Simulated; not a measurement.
Reaction (redistribution): `B[SiH2]OC` + `CO[SiH2]N[SiH2]F` → `B[SiH2]N[SiH2]F` + `CO[SiH2]OC`

Isolated molecules relaxed with PBE0-D4/def2-TZVP; ΔE leaves out vibrations. CCSD(T)/CBS adds triple-zeta CCSD(T) − MP2 to the extrapolated MP2 energy (def2 sets, frozen cores). DFT in def2-TZVPP. B3LYP here is the variant with VWN-RPA as its local correlation; programs differ in this. Each species was taken in one conformer, which may not be the lowest.

`B[SiH2]OC`:

Z-matrix (Å, degrees):
```
Si
O 1 1.649
B 1 1.999 2 111.2
H 1 1.498 2 110.0 3 121.8
H 1 1.498 2 109.9 3 -121.9
C 2 1.407 1 122.1 3 179.9
H 3 1.195 1 123.5 2 0.3
H 3 1.197 1 118.8 2 -179.8
H 6 1.097 2 111.5 1 61.2
H 6 1.097 2 111.5 1 -60.2
H 6 1.091 2 108.4 1 -179.5
```

`CO[SiH2]N[SiH2]F`:

```xyz
14

C     2.521   -1.078   -0.416
O     1.366   -0.573    0.211
Si    0.193    0.239   -0.598
N    -0.872    0.966    0.535
Si   -2.476    0.512    0.902
F    -3.548    1.376    0.086
H     3.233   -1.368    0.358
H     2.291   -1.960   -1.024
H     2.996   -0.327   -1.060
H     0.855    1.264   -1.451
H    -0.627   -0.677   -1.432
H    -0.503    1.755    1.049
H    -2.672   -0.899    0.507
H    -2.756    0.771    2.332
```

`B[SiH2]N[SiH2]F`:

Cartesian coordinates in Å:
```
B 0.072 1.700 0.227
Si -0.444 0.097 1.351
N -0.207 -1.236 0.229
Si 0.333 -0.904 -1.340
F 1.019 0.576 -1.195
H 1.012 2.380 0.506
H -0.731 2.144 -0.540
H -1.859 0.138 1.827
H 0.389 -0.153 2.562
H -0.247 -2.187 0.561
H -0.710 -0.706 -2.371
H 1.371 -1.848 -1.816
```

`CO[SiH2]OC`:

```xyz
13

C     1.459    0.444   -1.497
O     0.416    1.074   -0.788
Si   -1.017    0.355   -0.461
O    -0.892   -0.908    0.572
C    -0.516   -0.773    1.924
H     1.087   -0.069   -2.392
H     2.175    1.207   -1.807
H     1.978   -0.288   -0.869
H    -1.842    1.432    0.136
H    -1.594   -0.233   -1.693
H    -0.766   -1.699    2.445
H    -1.047    0.054    2.411
H     0.560   -0.597    2.019
```

```json
{"level": "B2PLYP", "ΔE (kJ/mol)": "2.8", "difference from CCSD(T)/CBS": "3.4"}
{"level": "r2SCAN", "ΔE (kJ/mol)": "-4.1", "difference from CCSD(T)/CBS": "-3.5"}
{"level": "PBE0", "ΔE (kJ/mol)": "-0.1", "difference from CCSD(T)/CBS": "0.5"}
{"level": "B3LYP", "ΔE (kJ/mol)": "6.9", "difference from CCSD(T)/CBS": "7.5"}
{"level": "HF/def2-TZVPP", "ΔE (kJ/mol)": "20.9", "difference from CCSD(T)/CBS": "21.5"}
{"level": "MP2/def2-TZVPP", "ΔE (kJ/mol)": "-2.7", "difference from CCSD(T)/CBS": "-2.1"}
{"level": "SCS-MP2/def2-TZVPP", "ΔE (kJ/mol)": "1.5", "difference from CCSD(T)/CBS": "2.1"}
{"level": "CCSD(T)/def2-TZVPP", "ΔE (kJ/mol)": "-1.3", "difference from CCSD(T)/CBS": "-0.7"}
{"level": "MP2/def2-QZVPP", "ΔE (kJ/mol)": "-2.1", "difference from CCSD(T)/CBS": "-1.5"}
{"level": "HF/CBS(def2)", "ΔE (kJ/mol)": "21.5", "difference from CCSD(T)/CBS": "22.1"}
{"level": "CCSD(T)/CBS", "ΔE (kJ/mol)": "-0.6", "difference from CCSD(T)/CBS": "0"}
```

Largest T1 diagnostic among the species: 0.012.

The D4 term adds −7.1 kJ/mol with B3LYP and −3.6 kJ/mol with PBE0; it sums over pairs of atoms, weighted by their polarisabilities, and B3LYP, whose exchange is more repulsive, gets the larger term. In def2-TZVPP, CCSD(T) changes the Hartree–Fock value by −22.2 kJ/mol (the triples alone add −3.8 kJ/mol) and MP2 changes it by −23.6 kJ/mol.

CCSD(T)/CBS has its own doubt, a few kJ/mol and more with outer-core shells, so smaller differences from it don't rank the levels.

Wall times of runs on species here (11 to 14 atoms): PBE0-D4/def2-TZVPP single point (4 runs), 1.8 to 3.5 s each on 2 to 4 threads, plus one NVIDIA H100 GPU for one of the runs; MP2/def2-QZVPP single point (4 runs), 4 to 27 s each on 2 to 4 threads, plus one NVIDIA H100 GPU for one of the runs; PBE0-D4/def2-TZVP relaxation (4 runs), 22 to 66 s each on 2 to 4 threads, plus one NVIDIA H100 GPU for one of the runs; CCSD(T)/def2-TZVPP single point (4 runs), 5.5 s to 5.8 min each on 2 to 4 threads, plus one NVIDIA H100 GPU for one of the runs; PBE0-D4/def2-TZVP vibrational analysis (3 runs), 2.2 to 3.4 min each on 2 to 4 threads. They ran on various AMD EPYC, Arm Neoverse and Intel Xeon processors (where recorded). Some hosts and some GPUs were shared, so the times are rough. The program was a development build.
